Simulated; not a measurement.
Dispersion coefficients C6 (hartree bohr^6) between ground-configuration atoms and ions, from the Casimir-Polder integral (3/pi) of alpha_A(iw) alpha_B(iw). Calculated with a radial shooting solver on a logarithmic mesh with Libxc functionals: non-relativistic Kohn-Sham, LB94 model potential, spin-unpolarised, spherical densities, point nucleus. Response by self-consistent Sternheimer equations with the Hartree and adiabatic LDA kernel. For heavy and open-shell atoms this level of theory can miss by tens of per cent.

C6     Tb3+    Ba+      C     Bi   Ta2+     Nb    Hs+    No
Tb3+  30.57
Ba+   117.6  915.0
C     33.19  188.1  46.93
Bi    112.4  695.0  164.7  587.7
Ta2+  43.02  196.7  52.14  179.9  63.26
Nb    112.1  821.1  176.7  646.2  186.0  746.2
Hs+   104.3  645.0  150.6  539.1  165.8  596.7  496.1
No    174.8   1498  294.5   1104  300.4   1333   1027  2476

Static polarisabilities (bohr^3): Tb3+ ([Xe] 4f8) 5.481, Ba+ ([Xe] 6s1) 93.97, C ([He] 2s2 2p2) 11.97, Bi ([Hg] 6p3) 49.29, Ta2+ ([Xe] 4f14 5d3) 10.92, Nb ([Kr] 4d4 5s1) 73.98, Hs+ ([Rn] 5f14 6d5 7s2) 47.81, No ([Rn] 5f14 7s2) 162.8. The combination rule 2 Ca Cb / ((alpha_b/alpha_a) Ca + (alpha_a/alpha_b) Cb) gives 1082 for No-Bi, against 1104 from the integral.

Run times: 8 timed runs behind this took 0.27 to 2.2 s of wall time each (median 1.3 s), on one thread (processor not recorded).
